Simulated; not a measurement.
Results of a calculation; reference values are marked as such.
Species: Os2+. Configuration: [Xe] 4f14 5d6. Code: a radial shooting solver on a logarithmic mesh with Libxc functionals. Model: Dirac Kohn-Sham, exchange-only PBE, spin-unpolarised, spherical densities, finite nucleus; open shells fill j = l - 1/2 first; Fermi nuclear charge, rms radius 5.4126 fm.

Normalised radial functions P(r) = r R(r) (large component), r in bohr:

```
   r/bohr * 4f5/2, o 4f7/2 (the largest magnitude, 1.36, reaches the edge; | marks zero, & curves that meet)
 0.002443 &
 0.003258 &
 0.004345 &
 0.005795 &
 0.007729 &
  0.01039 &
  0.01386 &
  0.01849 &
  0.02466 &
  0.03289 &
  0.04386 |&
   0.0585 | &
  0.07865 |   &
   0.1049 |        &
   0.1399 |                o*
   0.1866 |                            o*
   0.2489 |                                         o*
    0.332 |                                                    &
   0.4463 |                                                      &
   0.5953 |                                              &
    0.794 |                                *o
    1.059 |                  *o
    1.412 |        &
    1.884 |  &
    2.533 |&
    3.378 &
    4.505 &
    6.009 &
```

4f5/2: eigenvalue -68.874 eV, 0 radial nodes, <r> = 0.553 bohr, 90 % of the charge inside 0.903 bohr. 4f7/2: eigenvalue -66.070 eV, 0 radial nodes, <r> = 0.561 bohr, 90 % of the charge inside 0.917 bohr.

The calculation behind this took 0.17 s of wall time on one thread (processor not recorded).
